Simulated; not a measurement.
C₂H₇BSn. The species carries charge 0 and has multiplicity 1. Sn takes the def2 core potential. The bonds changed during the relaxation, so this is another structure than the one it started from. The geometry is a stationary point of PBE0-D4/def2-TZVP.

```xyz
11

B     0.794    0.508   -1.081
Sn   -0.872   -1.445   -0.833
C    -0.123   -0.699    1.153
C    -0.010    0.495    0.296
H     0.633    1.438   -1.810
H     1.773   -0.177   -1.160
H    -2.403   -0.557   -0.707
H     0.811   -1.210    1.370
H    -0.787   -0.628    2.006
H    -0.814    1.219    0.384
H     0.997    1.056    0.382
```

**Question.** What is the dipole moment at PBE/def2-TZVPP? (Best estimate.)

**Answer.** Computed: 1.46 D, with components (0.12, -0.13, 1.45) D in this frame, pointing from negative to positive charge.

**Question.** And with r2SCAN, B3LYP, ωB97M-V? (Estimate.)

**Answer.** Computed: r2SCAN 1.51 D, B3LYP 1.36 D, ωB97M-V 1.36 D.

**Question.** Give the Mulliken charges with PBE, r2SCAN, ωB97M-V in def2-TZVPP. (Best estimate.)

**Answer.** The calculation gave: 
| atom | PBE | r2SCAN | ωB97M-V |
| --- | --- | --- | --- |
| B1 | -0.31 | -0.25 | -0.40 |
| Sn2 | 0.41 | 0.43 | 0.37 |
| C3 | -0.39 | -0.39 | -0.45 |
| C4 | -0.09 | -0.03 | -0.16 |
| H5 | 0.02 | 0.01 | 0.09 |
| H6 | 0.07 | 0.04 | 0.13 |
| H7 | -0.18 | -0.20 | -0.16 |
| H8 | 0.13 | 0.11 | 0.15 |
| H9 | 0.10 | 0.09 | 0.12 |
| H10 | 0.14 | 0.11 | 0.17 |
| H11 | 0.10 | 0.09 | 0.14 |

B3LYP here is the variant with VWN-RPA as its local correlation; programs differ in this.

Wall-clock times of runs on this molecule (11 atoms): PBE0-D4/def2-TZVPP single point, 2.3 s; wB97M-V/def2-TZVPP single point, 10 s; PBE0-D4/def2-TZVP relaxation, 34 s. They ran on 4 threads of Arm Neoverse V2. The hosts were shared, and the program was a development build.
